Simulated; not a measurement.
Question: The radium ion Ra17+, configuration [Xe] 4f14 5d3. All-electron calculation, Dirac Kohn-Sham, PBE, spin-unpolarised, spherical densities, finite nucleus; open shells fill j = l - 1/2 first; Fermi nuclear charge, rms radius 5.7211 fm. Program: a radial shooting solver on a logarithmic mesh with Libxc functionals. Some entries of the table are withheld. Estimate them.

| orbital | occ. | eigenvalue (Ry) | <r> (bohr) | <1/r> (bohr^-1) |
|---|---|---|---|---|
| 1s1/2 | 2 | -7661.965 | 0.01457 | 113.4 |
| 2s1/2 | 2 | -1427.455 | 0.06046 | 28.42 |
| 2p1/2 | 2 | -1376.423 | 0.04921 | 28.39 |
| 2p3/2 | 4 | -1150.386 | 0.05889 | 21.65 |
| 3s1/2 | 2 | -372.6656 | 0.1572 | 10.39 |
| 3p1/2 | 2 | -349.2842 | 0.1480 | 10.30 |
| 3p3/2 | 4 | -297.7854 | 0.1655 | 8.528 |
| 3d3/2 | 4 | -259.8073 | 0.1430 | 8.431 |
| 3d5/2 | 6 | -249.1178 | 0.1483 | 8.057 |
| 4s1/2 | 2 | -109.7648 | (1) | (2) |
| 4p1/2 | 2 | -99.32435 | 0.3421 | 4.343 |
| 4p3/2 | 4 | -86.14399 | 0.3772 | 3.733 |
| 4d3/2 | 4 | -69.23666 | 0.3759 | 3.551 |
| 4d5/2 | 6 | -66.77546 | 0.3866 | 3.420 |
| 4f5/2 | 6 | -44.62792 | 0.3798 | 3.142 |
| 4f7/2 | 8 | -44.00804 | 0.3851 | 3.094 |
| 5s1/2 | 2 | -40.81481 | 0.7069 | 2.009 |
| 5p1/2 | 2 | -36.75025 | 0.7323 | 1.914 |
| 5p3/2 | 4 | -33.45245 | 0.7956 | 1.709 |
| 5d3/2 | 3 | -27.19611 | 0.8624 | 1.544 |
| 5d5/2 | 0 | -26.63497 | 0.8808 | 1.505 |
| 6s1/2 | 0 | -20.86712 | 1.282 | (3) |
| 5f5/2 | 0 | -19.39098 | 1.025 | 1.256 |
| 5f7/2 | 0 | -19.27419 | 1.033 | 1.245 |
| 6p1/2 | 0 | (4) | 1.342 | 1.030 |
| 6p3/2 | 0 | (5) | 1.428 | 0.9509 |
| 6d3/2 | 0 | -15.31133 | 1.561 | 0.8693 |
| 6d5/2 | 0 | -15.09244 | 1.584 | 0.8544 |

Answer: 
(1) 4s1/2 <r> (bohr): 0.3431
(2) 4s1/2 <1/r> (bohr^-1): 4.449
(3) 6s1/2 <1/r> (bohr^-1): 1.081
(4) 6p1/2 eigenvalue (Ry): -19.17283
(5) 6p3/2 eigenvalue (Ry): -17.98039

Run time: the run behind this took 0.18 s of wall time on one thread (processor not recorded).
